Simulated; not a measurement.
The numbers below are computed, except where a source is named.
All-electron atom: the astatine ion At5+ in [Hg]. Code: a radial shooting solver on a logarithmic mesh with Libxc functionals. Model: Dirac Kohn-Sham, PBE, spin-unpolarised, spherical densities, finite nucleus; Fermi nuclear charge, rms radius 5.5391 fm.

Normalised radial functions P(r) = r R(r) (large component), r in bohr:

r,4f7/2,5p1/2,5d3/2
0.0006828,0.0000,0.0105,0.0000
0.0009107,0.0000,0.0139,0.0000
0.001224,0.0000,0.0186,0.0001
0.001633,0.0000,0.0249,0.0001
0.002178,0.0000,0.0337,0.0002
0.002928,0.0000,0.0465,0.0004
0.003906,0.0000,0.0641,0.0009
0.005209,0.0000,0.0888,0.0017
0.006948,0.0000,0.1228,0.0034
0.009341,0.0002,0.1695,0.0069
0.01246,0.0004,0.2262,0.0138
0.01662,0.0013,0.2891,0.0270
0.02234,0.0037,0.3444,0.0524
0.0298,0.0099,0.3596,0.0956
0.03974,0.0257,0.2939,0.1639
0.05301,0.0629,0.1107,0.2569
0.07127,0.1470,-0.1845,0.3561
0.09505,0.3072,-0.4503,0.3984
0.1268,0.5768,-0.4704,0.3018
0.1704,0.9617,-0.0765,0.0060
0.2273,1.3508,0.5061,-0.3761
0.3032,1.5847,0.7212,-0.5797
0.4044,1.5148,0.1885,-0.3501
0.5437,1.1416,-0.7649,0.2817
0.7252,0.6690,-1.2938,0.8891
0.9672,0.2900,-1.1001,1.1011
1.3,0.0838,-0.5537,0.8656
1.734,0.0158,-0.1709,0.4682
2.313,0.0016,-0.0293,0.1675
3.085,0.0001,-0.0024,0.0359
4.148,0.0000,-0.0001,0.0036
5.533,0.0000,0.0000,0.0001

4f7/2: eigenvalue -246.21 eV, 0 radial nodes, <r> = 0.421 bohr, 90 % of the charge inside 0.661 bohr. 5p1/2: eigenvalue -193.46 eV, 3 radial nodes at r = 0.0598, 0.177, 0.430 bohr, <r> = 0.834 bohr, 90 % of the charge inside 1.19 bohr. 5d3/2: eigenvalue -96.048 eV, 2 radial nodes at r = 0.171, 0.483 bohr, <r> = 1.08 bohr, 90 % of the charge inside 1.60 bohr.

Cost: the calculation behind this took 0.14 s of wall time on one thread (processor not recorded).
